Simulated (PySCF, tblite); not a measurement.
Isomers of C4H8F3NSi2. Method: GFN2-xTB as coded in tblite; computed harmonic values from a numerical Hessian at the method's own geometry, unscaled. Errors from tens to a few hundred cm⁻¹ against measured bands are possible. Modes of hydrogen on silicon can be 10 to 20 % off. One conformer each.

Electronic energies: PBE0/pcSseg-1 single points on the GFN2-xTB geometries (PySCF, gas phase).

| SMILES | electronic energy, lowest = 0 (kJ/mol) |
| --- | --- |
| C#C[SiH2]CN[SiH2]C(F)(F)F | 73.7 |
| C#CC[SiH2]N[SiH2]C(F)(F)F | 0.0 |
| C#CCN[SiH2][SiH2]C(F)(F)F | 120.1 |

Question: How do GFN2-xTB zero-point energies change the relative energies?

Answer: 
```csv
SMILES,ZPE (kJ/mol),of it from modes above 1550 cm⁻¹,electronic (kJ/mol),"with ZPE, lowest = 0 (kJ/mol)",lowest mode (cm⁻¹),rings
C#CC[SiH2]N[SiH2]C(F)(F)F,281.8,144.7,0.0,0.0,22,0
C#C[SiH2]CN[SiH2]C(F)(F)F,282.2,142.8,73.7,74.1,15,0
C#CCN[SiH2][SiH2]C(F)(F)F,282.2,141.9,120.1,120.5,15,0
```

The zero-point energies span 0.4 kJ/mol, from `C#CC[SiH2]N[SiH2]C(F)(F)F` to `C#CCN[SiH2][SiH2]C(F)(F)F`. The order is unchanged.

Question: And how do the electronic energies of GFN2-xTB itself compare?

Answer: `C#CC[SiH2]N[SiH2]C(F)(F)F` 0.0; `C#C[SiH2]CN[SiH2]C(F)(F)F` 89.4; `C#CCN[SiH2][SiH2]C(F)(F)F` 100.1 kJ/mol, lowest = 0. Against the energies above, taken from the same isomer `C#CC[SiH2]N[SiH2]C(F)(F)F`, the largest difference is 20.0 kJ/mol.

Wall times with 18 atoms in the input: PBE0/pcSseg-1 NMR shielding in PySCF (3 runs), 72 to 86 s each. They ran on one thread of Arm Neoverse N1 or Arm Neoverse V1. Each time covers all that its run computed. The hosts were shared with other jobs.
